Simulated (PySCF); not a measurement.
**How exact exchange moves a shielding**

Molecule: `C(=O)[SiH2]CBr`, C₂H₅BrOSi.

Geometry:
| atom | x (Å) | y (Å) | z (Å) |
| --- | --- | --- | --- |
| O1 | -1.825 | 0.206 | -1.242 |
| C2 | -1.662 | 0.338 | -0.053 |
| Si3 | 0.079 | 0.029 | 0.729 |
| C4 | 1.191 | -0.473 | -0.705 |
| Br5 | 2.992 | -0.827 | -0.066 |
| H6 | -2.529 | 0.642 | 0.599 |
| H7 | 0.564 | 1.282 | 1.379 |
| H8 | -0.017 | -1.056 | 1.749 |
| H9 | 0.826 | -1.386 | -1.196 |
| H10 | 1.255 | 0.320 | -1.462 |

GIAO shieldings (ppm, equivalent atoms averaged) in PySCF on the PBE0-D3(BJ)/def2-SVP geometry, basis pcSseg-2, gas phase, non-relativistic:

| functional | exact exchange (%) | σ(C2) | σ(Si3) | σ(Br5) |
| --- | --- | --- | --- | --- |
| BLYP | 0 | -77.8 | 367.6 | 2383.1 |
| BP86 | 0 | -73.4 | 378.6 | 2416.7 |
| PBE | 0 | -74.9 | 379.6 | 2419.4 |
| B3LYP | 20 | -74.3 | 378.4 | 2449.5 |
| mPW1PW91 | 25 | -69.9 | 391.4 | 2491.3 |
| BHandHLYP | 50 | -67.9 | 395.1 | 2537.0 |
| HF | 100 | -53.5 | 427.6 | 2664.8 |

**Question.** Fit each shielding as a line in the percentage of exact exchange.

**Answer.** σ(C2) = -76.2 + 0.21 x (rms 1.9 ppm); σ(Si3) = 374.1 + 0.51 x (rms 5.0 ppm); σ(Br5) = 2408.1 + 2.59 x (rms 13.5 ppm). The functionals also differ in their semilocal parts, which the line can't hold; Hartree–Fock has no correlation at all.

**Question.** What does the line predict for PBE0 (25 %), and what does the run give?

**Answer.** σ(C2): -71.0 predicted, -69.8 computed; σ(Si3): 386.9 predicted, 392.8 computed; σ(Br5): 2472.8 predicted, 2496.9 computed ppm.

Run times: 8 timed runs behind this (inputs of 10 atoms) took 29 to 52 s of wall time each (median 45 s), on one thread of Arm Neoverse V1. For example: HF/pcSseg-2 NMR shielding, 29 s; PBE0/pcSseg-2 NMR shielding, 43 s; BHandHLYP/pcSseg-2 NMR shielding, 45 s; B3LYP/pcSseg-2 NMR shielding, 45 s; BLYP/pcSseg-2 NMR shielding, 51 s; PBE/pcSseg-2 NMR shielding, 52 s. The times give a sense of scale, and aren't a controlled comparison. The hosts were shared, so the times are rough.
